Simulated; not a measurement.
trans-[FeF2(en)2]+ (C₄H₁₆F₂FeN₄⁺), 27 atoms. Hardware: 2 threads of AMD EPYC 7R13 on a shared host and a share (18 GiB) of an NVIDIA H100 80GB HBM3.

Correlated methods freeze 15 core orbitals; core or outer-core shells of Fe are correlated, in sets that lack core-valence functions. Single mean-field runs in def2-TZVP are fitted with def2-universal-jkfit.

How many basis functions does each of these runs have, and roughly what does it cost? HSE06-D4/def2-TZVP, charge 1 sextet, energy, from earlier orbitals; PBE-D4/def2-SVP, charge 1 sextet, relaxation, 9 steps; HF/STO-3G, charge 1 sextet, energy; PBE-D4/def2-SVP, charge 1 sextet, energy with a search over starts; r2SCAN-D4/def2-TZVP, charge 1 sextet, energy, from earlier orbitals; PBE0-D4/def2-TZVP, charge 1 sextet, energy, from earlier orbitals; PBE-D4/def2-SVP, charge 1 sextet, energy, from earlier orbitals; RPA@PBE/def2-TZVP, charge 1 sextet, energy, from earlier orbitals; PBE0-D4/def2-SVP, charge 1 sextet, energy, from earlier orbitals; MP2/def2-TZVP, charge 1 sextet, energy, from earlier orbitals; PBE-D4/def2-TZVP, charge 1 sextet, energy and forces, from earlier orbitals.

Other jobs shared the machine, so times can vary by a factor of up to 3.

```tsv
run	functions	fitting or Cholesky vectors	wall time	peak host memory (GiB)
HF/STO-3G, charge 1 sextet, energy	84	1214	4.6 s	0.76
MP2/def2-TZVP, charge 1 sextet, energy, from earlier orbitals	451	3257	5.5 s	0.94
PBE-D4/def2-SVP, charge 1 sextet, energy, from earlier orbitals	251	2924	6 s	0.95
PBE0-D4/def2-SVP, charge 1 sextet, energy, from earlier orbitals	251	2590	7 s	0.92
r2SCAN-D4/def2-TZVP, charge 1 sextet, energy, from earlier orbitals	451	1314	8 s	1.1
HSE06-D4/def2-TZVP, charge 1 sextet, energy, from earlier orbitals	451	1314	8 s	0.93
PBE0-D4/def2-TZVP, charge 1 sextet, energy, from earlier orbitals	451	1314	8.5 s	0.92
PBE-D4/def2-SVP, charge 1 sextet, energy with a search over starts	251	2924	8.5 s	0.95
RPA@PBE/def2-TZVP, charge 1 sextet, energy, from earlier orbitals	451	3257	9.5 s	2.5
PBE-D4/def2-TZVP, charge 1 sextet, energy and forces, from earlier orbitals	451	1314	11 s	0.92
PBE-D4/def2-SVP, charge 1 sextet, relaxation, 9 steps	251	2924	38 s	0.92
```
